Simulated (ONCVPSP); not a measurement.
Before and after: ONCV potential for Cm

* Element: Cm
* Generator: ONCVPSP 4.0.1
* Type: optimised norm-conserving Vanderbilt (ONCV)
* Functional: LDA (Perdew-Wang 92)
* Relativity: scalar-relativistic
* Frozen core: [Xe] 4f14 5d10
* Valence charge: 18
* Reference configuration: 5f6 6s2 6p6 6d2 7s2
* Partial waves: 6s+7s: rc 2.45 bohr, ncon 3, nbas 6, qcut 6 1/bohr, 2 projectors; 6p: rc 2.55 bohr, ncon 4, nbas 8, qcut 5.7 1/bohr, 1 projector; 6d: rc 3.10 bohr, ncon 4, nbas 9, qcut 5.2 1/bohr, 2 projectors, debl 0.9 Ha; 5f: rc 1.65 bohr, ncon 4, nbas 9, qcut 10.8 1/bohr, local
* Local potential: the f channel
* Core correction: Teter function fitted to the true core (icmod 2), fcfact 0.65

All-electron outer shells of the reference configuration (LDA (PZ), scalar-relativistic, ld1.x):

| shell | level (eV) | outermost node (bohr) | outermost maximum (bohr) |
| --- | --- | --- | --- |
| 5d | -125.95 | 0.40 | 0.73 |
| 6s | -59.56 | 0.71 | 1.22 |
| 6p | -28.52 | 0.81 | 1.47 |
| 5f | -10.72 | 0.40 | 0.91 |
| 7s | -5.13 | 1.58 | 3.11 |
| 6d | -3.05 | 0.97 | 2.14 |

Change: p: rc 2.62.

Cutoffs: the cutoffs (Ha) at which the residual kinetic energy of the hardest occupied pseudo-wave falls to 1 and 0.1 mHa per electron; they do not see the model core or the augmentation charge, which bear on the density cutoff. Errors are all-electron minus pseudo energies relative to the spin-unpolarised reference configuration.

Q: Predict the effect on cutoff, ghosts and configuration errors.

A: The potential gets neither clearly harder nor softer (45 Ha and 50 Ha → 45 Ha and 50 Ha); both files keep a bound ghost (p, s); the errors of the 3 common tests hardly move.

| quantity | base | changed |
| --- | --- | --- |
| cutoff, loose | 45 Ha | 45 Ha |
| cutoff, tight | 50 Ha | 50 Ha |
| loose cutoff by channel | s 10.0 Ha, p 5.9 Ha, d 6.4 Ha, f 45 Ha | s 10.0 Ha, p 5.8 Ha, d 6.4 Ha, f 45 Ha |
| bound ghosts | s, p | s, p |
| GHOST(+) flags under 300 eV | d at 66.4 eV | d at 66.4 eV |
| tests with a reliable result | 3 of 4 | 3 of 4 |
| error for 5f7 6s2 6p6 6d1 7s2, meV [ΔE -6.25 eV] | -140 | -142 |
| error for 5f7 6s2 6p6 6d1 7s1, meV [ΔE 1.13 eV] | -120 | -122 |
| error for 5f7 6s2 6p6 6d1 7s0, meV [ΔE 14.27 eV] | -96 | -98 |
| s: phases at 2.49 bohr within 0.05 rad from the reference energy up to (Ha; the scan ends near 5) | 3.6 | 3.6 |
| d: phases at 3.14 bohr within 0.05 rad from the reference energy up to (Ha; the scan ends near 5) | 2.3 | 2.3 |
| f: phases at 1.68 bohr within 0.05 rad from the reference energy up to (Ha; the scan ends near 5) | 1.3 | 1.3 |
| rms error of d²Exc/dni dnj with the model core, mHa | 1.27 | 1.28 |

 A true bound ghost makes a file unfit for plane-wave use even where its test errors are small: the radial tests pick states by their node count and pass the ghost by.

Timing: two timed runs behind this needed 6.4 s of wall time each, on one thread (processor not recorded).
